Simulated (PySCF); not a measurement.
A GIAO shielding run with PySCF (density fitting, non-relativistic, gas phase) on SMILES CBCB(F)F, C2H6B2F2:

```
$ OMP_NUM_THREADS=1 python probes_run.py task.json out

{"job": {"kind": "nmr", "xc": "PBE0", "basis": "IGLO-III", "pop": true}, "charge": 0, "multiplicity": 1}
C      1.597332    -0.180203     0.623661
B      0.614094    -0.109662    -0.585019
C     -0.736425     0.686589    -0.520017
B     -1.786803    -0.304222     0.061317
F     -1.932088    -0.477721     1.365171
F     -2.556293    -1.051202    -0.709859
H      2.349555     0.610689     0.425298
H      2.165830    -1.120463     0.681617
H      1.144829     0.050107     1.600033
H      0.894782    -0.680504    -1.618993
H     -0.656248     1.525650     0.190022
H     -1.067383     1.017580    -1.514664
```

Hardware: 1 thread of an Arm Neoverse V1, shared host. The job also computes population analyses, field gradients.

**Question.** How large is the calculation?

**Answer.** 46 electrons, 270 basis functions and 672 auxiliary functions.

**Question.** How long does it take, and how much memory does it need?

**Answer.** 32 s of wall time, with 12 SCF cycles and 5 response iterations; peak memory 1 GiB. Times on a shared host scatter by some tens of per cent.

**Question.** And these other runs on the same molecule and hardware: GIAO shielding at PBE0/6-311+G(2d,p); GIAO shielding at PBE0/6-31G*; GIAO shielding at PBE0/aug-cc-pVDZ; GIAO shielding at PBE0/cc-pVDZ; GIAO shielding at PBE0/cc-pVTZ; GIAO shielding at PBE0/def2-SVP?

**Answer.** PBE0/6-311+G(2d,p): 198 functions, 22 s; PBE0/6-31G*: 96 functions, 7.5 s; PBE0/aug-cc-pVDZ: 192 functions, 22 s; PBE0/cc-pVDZ: 114 functions, 9.1 s; PBE0/cc-pVTZ: 264 functions, 34 s; PBE0/def2-SVP: 114 functions, 8.6 s.
